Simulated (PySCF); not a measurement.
Job file and geometry (Å, from GFN2-xTB) of an NMR shielding run on `FC1(F)[SiH2]C[Se]1`, C₂H₄F₂SeSi, GIAO PBE0/pcSseg-1 NMR shielding, non-relativistic, gas phase (PySCF 2.14.0, density-fitted response routines); density fitting, a coarse starting grid and PySCF grid level 2 are the driver's defaults:

```
$ OMP_NUM_THREADS=1 python probes_run.py task.json out

{"job": {"kind": "nmr", "xc": "PBE0", "basis": "pcSseg-1"}, "charge": 0, "multiplicity": 1}
F      2.215234    -0.184697     0.909997
C      1.268177    -0.425543    -0.029524
F      1.750488    -1.459096    -0.762165
Si    -0.573914    -0.578924     0.599151
C     -0.935665     0.965059    -0.477586
Se     0.929362     1.184876    -1.162880
H     -0.625590    -0.352170     2.039204
H     -1.160650    -1.822339     0.111842
H     -1.619685     0.816315    -1.310736
H     -1.238875     1.861171     0.060171
```

Question: Write the output of this run.

Answer: 
```
coarse grid: 44592 points
cycle   1  E = -2968.2529840730  dE = -3.607e-01  |g| = 9.392e-01  |ddm| = 3.077e+00
cycle   2  E = -2968.1457994366  dE =  1.072e-01  |g| = 1.135e+00  |ddm| = 9.474e-01
cycle   3  E = -2968.3388912911  dE = -1.931e-01  |g| = 2.090e-01  |ddm| = 6.847e-01
cycle   4  E = -2968.3462134711  dE = -7.322e-03  |g| = 4.855e-02  |ddm| = 1.498e-01
cycle   5  E = -2968.3465210216  dE = -3.076e-04  |g| = 1.520e-02  |ddm| = 4.738e-02
cycle   6  E = -2968.3465767428  dE = -5.572e-05  |g| = 2.380e-03  |ddm| = 1.897e-02
cycle   7  E = -2968.3465783899  dE = -1.647e-06  |g| = 6.867e-04  |ddm| = 3.418e-03
final grid: 92112 points
cycle   8  E = -2968.3465897703  dE =  9.505e-08  |g| = 9.471e-04  |ddm| = 1.765e-03
cycle   9  E = -2968.3465894477  dE =  3.226e-07  |g| = 1.467e-03  |ddm| = 2.222e-03
cycle  10  E = -2968.3465900047  dE = -5.570e-07  |g| = 7.221e-05  |ddm| = 1.310e-03
cycle  11  E = -2968.3465900060  dE = -1.266e-09  |g| = 6.694e-06  |ddm| = 7.971e-05
cycle  12  E = -2968.3465900060  dE = -9.550e-12  |g| = 4.059e-06  |ddm| = 1.084e-05
converged SCF energy = -2968.3465900060

GIAO shielding tensors (ppm)
atom      isotropic    diamagn.    paramagn.     s11        s22        s33       span
  0 F      239.848     472.110    -232.262    148.583    255.541    315.421    166.838
  1 C       38.406     245.628    -207.222     -0.157     48.347     67.029     67.186
  2 F      239.863     472.108    -232.245    148.582    255.579    315.429    166.847
  3 Si     335.538     877.416    -541.878    235.649    353.427    417.539    181.891
  4 C      185.333     250.746     -65.413    172.758    177.951    205.290     32.532
  5 Se    1092.637    2998.384   -1905.747    541.923    730.273   2005.715   1463.792
  6 H       26.032      27.666      -1.634     22.878     24.322     30.897      8.018
  7 H       26.033      27.666      -1.633     22.878     24.322     30.898      8.020
  8 H       29.439      29.128       0.311     24.030     26.975     37.313     13.283
  9 H       29.439      29.131       0.308     24.029     26.975     37.312     13.283
```

Relativistic effects, spin–orbit coupling among them, are left out; they matter for Se and for the light atoms bonded to it.

Size and cost of the density-fitted run: 153 basis functions, 24 s wall time on 1 thread of an Intel Xeon Platinum 8259CL, shared host; peak memory 0.8 GiB.
